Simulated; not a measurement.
A geometry optimisation was started from the structure below. Au2Br2, start arrangement: linear.

```xyz
4

Au     0.0000     0.0000    -1.3600
Au     0.0000     0.0000     1.3600
Br     0.0000     0.0000    -3.9200
Br     0.0000     0.0000     3.9200
```
Charge 0, spin multiplicity 1.

The numbers are results of PBE0-D3(BJ)/def2-TZVP with def2 ECPs, restricted, not measurements.

After 4 energy evaluations the energy has fallen by 0.305 eV and the network of the start is kept, and the end is a linear chain Br–Au–Au–Br. The end point (D∞h): saddle of order 2 or more (105i, 105i, 30i, 30i cm⁻¹; values under 40i may be noise). The lowest imaginary mode moves mainly Au1, Au2, Br3, Br4. The symmetry of the start probably held the run here.
Displaced along the imaginary mode, the structure relaxes by a further 1.07 eV and now the bonds are those of the previous point: a trans-bent chain Br–Au–Au–Br (now against before: Au–Au 2.59 against 2.98 Å; sorted bond angles differing by up to 52°). The end point (C2h): very flat minimum (lowest mode 3i cm⁻¹; its symmetry is not resolved).

Final geometry:
```xyz
4

Au     0.6085     0.0000    -1.1431
Au    -0.6085     0.0000     1.1431
Br    -0.3391     0.0000    -3.2861
Br     0.3391     0.0000     3.2861
```

Another start of this set ends 0.68 eV lower at this level (planar, 4 bonds (1 Au with 2 neighbours, 1 Au with 3 neighbours, 1 Br with 1 neighbour, 1 Br with 2 neighbours); Cs). Spin–orbit coupling is left out, which matters for heavy atoms. Bonds are judged by distance (1.2 times the sum of covalent radii, 1.32 for bridging hydrogen, 1.5 where pieces are held stiffly; atoms across a flat four-ring of two O, N, S or halogen bridges, and doubly bridged s-block atoms, are not joined).
